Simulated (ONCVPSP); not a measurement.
Plane-wave convergence, ONCV potential for Ra (Z = 88)

* Element: radium
* Generator: ONCVPSP 4.0.1
* Type: optimised norm-conserving Vanderbilt (ONCV)
* Functional: LDA (Perdew-Wang 92)
* Relativity: fully relativistic
* Frozen core: [Xe] 4f14 5d10
* Valence charge: 10
* Reference configuration: 6s2 6p6 7s1.5 7p0.5
* Partial waves: 6s+7s: rc 2.75 bohr, ncon 4, nbas 8, qcut 4.2 1/bohr, 2 projectors; 6p+7p: rc 3.15 bohr, ncon 5, nbas 9, qcut 3.5 1/bohr, 2 projectors; d scattering state at 0.02 Ha: rc 2.45 bohr, ncon 4, nbas 8, qcut 4.5 1/bohr, 2 projectors, debl 2 Ha
* Local potential: polynomial inside 1.65 bohr (lpopt 5, dvloc0 0 Ha)
* Core correction: none

Open shells are filled in proportion to 2j + 1.

In the d channel the program set the typed energies aside and used 0.050, 2.050 Ha (j = l + 1/2; the other j can differ).

Problem. For each optimised wave give the share of its norm inside rc, the residual kinetic energy above qcut (Ha) and the cutoffs (Ha) for errors of 10, 1, 0.1 and 0.01 mHa per electron.

Solution.

```
               wave  norm inside rc  residual KE  10 mHa  1 mHa  0.1 mHa  0.01 mHa
                 6s           0.962      7.6e-06     4.0    6.2      7.4       9.4
                 7s           0.084      1.2e-05     1.9    5.8      7.4       9.7
           6p j=3/2           0.898      8.9e-05     2.3    3.2      5.9      23.9
           7p j=3/2           0.037      2.4e-05     1.6    2.5      4.1       7.9
           6p j=1/2           0.954      9.1e-06     3.3    4.3      5.2       6.1
           7p j=1/2           0.052      1.2e-05     2.2    3.4      4.3       6.7
d projector 1 j=5/2           0.348      3.9e-06     2.4    3.4      6.6       9.1
d projector 2 j=5/2           0.147      9.7e-04     4.3    9.3     47.5      54.9
d projector 1 j=3/2           0.377      6.5e-06     2.6    3.8      7.6       9.7
d projector 2 j=3/2           0.148      2.9e-04     4.4    7.2     40.9      52.4
```

The occupied waves need 6.2 Ha and 7.4 Ha for 1 and 0.1 mHa. Note: ghosts flagged at negative energy: s at -9.9 eV; GHOST(+) flagged for p3/2 at 43.2 eV, p1/2 at 61.1 eV, d5/2 at 101.7 eV. A true bound ghost makes a file unfit for plane-wave use.

The ONCVPSP run behind this took 7.4 s of wall time on one thread (processor not recorded).
